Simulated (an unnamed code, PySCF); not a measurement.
Atom: cesium atom, Cs, net charge 0, doublet state.

Quantity: ionisation energy (to the singlet state of charge +1; each state is the SCF solution reached for its spin), in eV. Valence correlation only, unless marked. UHF or UKS for open shells. Spin-orbit coupling is left out. The frozen core is the preceding noble-gas configuration, with the filled d and f shells of earlier blocks. The outer core of K, Ca and their heavier congeners is not correlated, a term that matters for these elements. Past Kr the def2 sets carry scalar-relativistic core potentials. 

```tsv
level	program	ionisation energy (eV)
PBE/def2-TZVPD	unnamed code	3.98
PBE0/def2-TZVPD	unnamed code	3.90
BHLYP/def2-TZVPD	unnamed code	___
M06-2X/def2-TZVPD	PySCF	3.84
CAM-B3LYP/def2-TZVPD	unnamed code	___
wB97M-V/def2-TZVPD	unnamed code	3.73
B2PLYP/def2-TZVPD	unnamed code	___
SCS-MP2/def2-SVPD	unnamed code	3.49
SCS-MP2/def2-TZVPPD	unnamed code	3.49
CCSD/def2-TZVPPD	unnamed code	3.49
CCSD/def2-QZVPPD	unnamed code	3.49
```

**Question.** Fill in the missing entries.

**Answer.** 
- BHLYP/def2-TZVPD, ionisation energy (eV): 3.83
- CAM-B3LYP/def2-TZVPD, ionisation energy (eV): 3.92
- B2PLYP/def2-TZVPD, ionisation energy (eV): 3.76

The unnamed code is an electronic-structure program.
